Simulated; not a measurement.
Computed with an electronic-structure code on PBE0-D4/def2-TZVP structures; ΔE is electronic, products minus reactants. CCSD(T)/CBS adds triple-zeta CCSD(T) − MP2 to the extrapolated MP2 energy (def2 sets, frozen cores). This one scheme is used for every species. Functionals use def2-TZVPP. B3LYP here is the variant with VWN-RPA as its local correlation; programs differ in this. One conformer a species, not always the lowest.

Consider the substitution at a C–O bond: `OC(F)O[SiH2]F` + HCl → `OC(F)Cl` + `O[SiH2]F`.

```
        species  B3LYP-D4 energy (Eh)
`OC(F)O[SiH2]F`            -680.47220
            HCl            -460.83661
      `OC(F)Cl`            -674.70653
     `O[SiH2]F`            -466.59584
```

(1) Work out ΔE.

Largest T1 diagnostic among the species: 0.012.

## Answers

(1) ΔE = (-674.70653) + (-466.59584) − (-680.47220) − (-460.83661) = 0.00644 Eh = +16.9 kJ/mol. CCSD(T)/CBS gives +16.9 kJ/mol.

The D4 term adds +3.6 kJ/mol with B3LYP and +2.3 kJ/mol with PBE0; it sums over pairs of atoms, weighted by their polarisabilities, and B3LYP, whose exchange is more repulsive, gets the larger term. From PBE to PBE0 (25 % exact exchange), in def2-TZVPP and without D4, ΔE moves by +6.4 kJ/mol. In def2-TZVPP, CCSD(T) changes the Hartree–Fock value by −8.0 kJ/mol (the triples alone add −2.3 kJ/mol) and MP2 changes it by −13.3 kJ/mol.

Wall-clock times of runs on species here (2 to 10 atoms): PBE0-D4/def2-TZVPP single point (4 runs), 0.2 to 2.2 s each on 2 to 4 threads; PBE0-D4/def2-TZVP vibrational analysis (3 runs), 1.5 to 47 s each on 2 threads. They ran on Arm Neoverse V2 or Intel Xeon Platinum 8488C (where recorded). Some hosts were shared, and the program was a development build.
